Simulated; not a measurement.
Values are calculated unless marked as measured or tabulated.
Species: Db4+. Configuration: [Rn] 5f14 6d1.

Level of theory: scalar-relativistic Kohn-Sham, BLYP, spin-polarised, spherical densities, finite nucleus; open shells are filled with parallel spins first (spin-orbit coupling, left out, can overturn this in heavy ions); Fermi nuclear charge, rms radius 5.96 fm (estimated from 0.836 A^(1/3) + 0.57 fm) (a radial shooting solver on a logarithmic mesh with Libxc functionals).

Energy parts (hartree):
total: -39446.7504
kinetic: 49650.1787
electron-nucleus: -102693.2502
Hartree: 14199.9046
exchange-correlation: -603.5835

Orbitals (lengths in bohr, moments of r in powers of bohr; <r^-3> diverges for s and p1/2; r(max) is where P^2 peaks):
orbital  occ.  eigenvalue (hartree)  <r^-3>      <r>    r(max)
1s up       1             -5941.650       -  0.01105  0.006214
1s down     1             -5941.650       -  0.01105  0.006214
2s up       1             -1173.839       -  0.04635   0.03880
2s down     1             -1173.838       -  0.04635   0.03880
2p up       3             -920.4056   85380  0.04520   0.03476
2p down     3             -920.4047   85380  0.04520   0.03476
3s up       1             -309.6004       -   0.1202    0.1112
3s down     1             -309.6002       -   0.1202    0.1112
3p up       3             -241.2368   21850   0.1279    0.1176
3p down     3             -241.2366   21850   0.1279    0.1176
3d up       5             -193.8072    2103   0.1173   0.09688
3d down     5             -193.8066    2103   0.1173   0.09688
4s up       1             -85.93824       -   0.2572    0.2463
4s down     1             -85.93754       -   0.2572    0.2463
4p up       3             -63.74476    6149   0.2835    0.2703
4p down     3             -63.74413    6149   0.2835    0.2703
4d up       5             -45.66993   552.7   0.2927    0.2727
4d down     5             -45.66916   552.7   0.2927    0.2727
4f up       7             -27.99312   128.8   0.2806    0.2315
4f down     7             -27.99242   128.8   0.2806    0.2315
5s up       1             -21.70132       -   0.5153    0.4961
5s down     1             -21.69959       -   0.5153    0.4961
5p up       3             -14.46689    1659   0.5893    0.5604
5p down     3             -14.46544    1659   0.5893    0.5604
5d up       5              -8.11576   127.4   0.6746    0.6208
5d down     5              -8.11433   127.4   0.6745    0.6208
5f up       7              -2.31684   18.13   0.8931    0.7216
5f down     7              -2.31160   18.20   0.8906    0.7214
6s up       1              -4.53630       -    1.107     1.021
6s down     1              -4.52624       -    1.105     1.020
6p up       3              -2.79291   275.0    1.387     1.244
6p down     3              -2.77324   277.7    1.383     1.241
6d up       1              -1.41399   12.10    1.962     1.684
6d down     0              -1.38826   12.08    1.971     1.680
7s up       0              -1.40752       -    2.507     2.328
7s down     0              -1.38815       -    2.527     2.342
7p up       0              -1.01577   54.14    3.129     2.942

The highest occupied level is 6d up at -38.477 eV. The density falls to 0.001 e/bohr^3 at r = 3.27 bohr.

Time and hardware: the calculation behind this took 0.4 s of wall time on one thread (processor not recorded).
